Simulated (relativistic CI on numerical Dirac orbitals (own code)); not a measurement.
**Cm LXXXIX: sensitivity of the levels to the model**

Base calculation: Dirac-Coulomb-Breit CI, separate exchange-only KLI orbitals for each configuration, a model potential for QED, unscaled Slater integrals.

Configuration list (outside the closed core 1s2): 2s²2p⁴, 2s2p⁵, 2p⁶, 2s²2p³3s, 2s²2p³3p, 2p⁵3s, 2s²2p³3d, 2p⁵3p, 2p⁵3d, 2s2p⁴3s, 2s2p⁴3p, 2s2p⁴3d, 2s²2p³4s, 2s²2p³4p, 2s²2p³4d, 2s²2p³4f, 2s²2p²3s², 2s²2p²3s3p, 2s²2p³5s, 2s²2p²3s3d, 2s²2p³5p, 2s²2p²3p², 2s²2p³5d, 2s²2p³5f, 2s²2p³5g, 2s²2p²3p3d, 2s2p⁴4s, 2s2p⁴4p, 2s2p³3s², 2s²2p²3d², 2s2p⁴4d, 2s2p⁴4f, 2s2p³3s3p, 2s2p³3s3d, 2s2p³3p², 2s2p³3p3d. Levels of other configurations are missing.

Variants: (1) valence Slater integrals scaled by 0.9; (2) non-relativistic limit; (3) only the first 3 configurations. Shifts of the energy above 2s²2p⁴ ³P2, in eV, for the lowest level and the first level of each name with at least 55 % of one term (blank where a level changes its place among those of its configuration and J or its character, or is not in the variant):

```
        Level     Base  Δ(1)      Δ(2)  Δ(3)
   2s²2p⁴ ³P2      0.0   0.0       0.0   0.0
   2s²2p⁴ ¹S0     91.8  -7.0             0.0
   2s²2p⁴ ³P1   4883.9  +1.8   -4883.9  -1.2
   2s²2p⁴ ¹D2   4900.1  -1.6   -4847.1  -1.2
   2s2p⁵ ³P°2   5513.1  +3.5   -5084.7  -0.8
   2s2p⁵ ¹P°1   5639.2  -8.1            -0.3
   2s²2p⁴ ³P0   9845.0  -1.2            -1.8
   2s2p⁵ ³P°0  10422.8  +3.8   -9994.4  -1.5
   2s2p⁵ ³P°1  10466.6  -2.1            -1.3
      2p⁶ ¹S0  11206.7  -1.9  -10207.4  +0.1
 2s²2p³3p ³P0  16067.8  -7.8    -299.2      
2s²2p³3d ³P°0  16175.8  -1.6                
2s²2p³3s ³S°1  19275.0  +2.6                
2s²2p³3s ³D°3  19278.5  -0.2   -3579.0
```

At this charge energies of transitions that change n are usually good to better than 1 %, and those within a shell (Δn = 0) to a few per cent.

Ionisation energy from the two ground configurations alone: base 28672.2 eV. The NIST ASD value (theoretical) is 28700 eV.

LS names give the leading component of a level, which can be under half, so a name can repeat, a term be missing and a line seem to break the LS rules.

Timing: 4 timed runs behind this needed 0.05 to 4.8 s of wall time each, on one thread (processor not recorded).
